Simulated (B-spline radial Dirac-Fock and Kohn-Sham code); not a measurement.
# Cm⁺: non-radiative channels of the L2 vacancy

System: the Cm⁺ ion in the configuration [Rn] 5f6 7s2 7p1 (not the ground configuration).

These are calculated numbers from a B-spline atomic structure program; the model is independent-particle rates on relativistic LDA orbitals of the hole state (multipoles up to L = 3, Coulomb Auger matrix elements, transition energies from Dirac-Fock). Kinetic energies are configuration averages from the vacuum level; the two-hole energies are estimated from single-hole states.

```csv
transition,kinetic energy (eV),width (meV),share (%)
L2-L3M4,281.6,1360,24.0
L2-L3M5,509.4,301,5.3
L2-L3N2,3085.3,259,4.6
L2-L3N4,3676.2,273,4.8
L2-M1M2,11244.8,151,2.7
L2-M2M2,11619.7,148,2.6
L2-M2M3,12737.7,354,6.2
L2-M2M4,13357.7,156,2.8
L2-M2M5,13562.5,222,3.9
L2-M3M4,14455.2,181,3.2
L2-M4M4,15063.4,127,2.2
L2-M4M5,15278.6,510,9.0
L2-M2N2,16118.7,65.2,1.1
L2-M2N3,16416.6,91.7,1.6
L2-M4N5,18478.7,118,2.1
L2-M5N4,18639.0,86.5,1.5
```

Coster-Kronig rates are the weakest part of this model and often come out 1.5 to 2.5 times too large. The listed channels hold 78 % of the non-radiative rate. Summed by principal shells, of 5.67 eV in all: LMM 34.1 %, LLM 29.3 %, LMN 15.2 %, LLN 12.4 %, LMO 3.3 %, LLO 2.6 %.
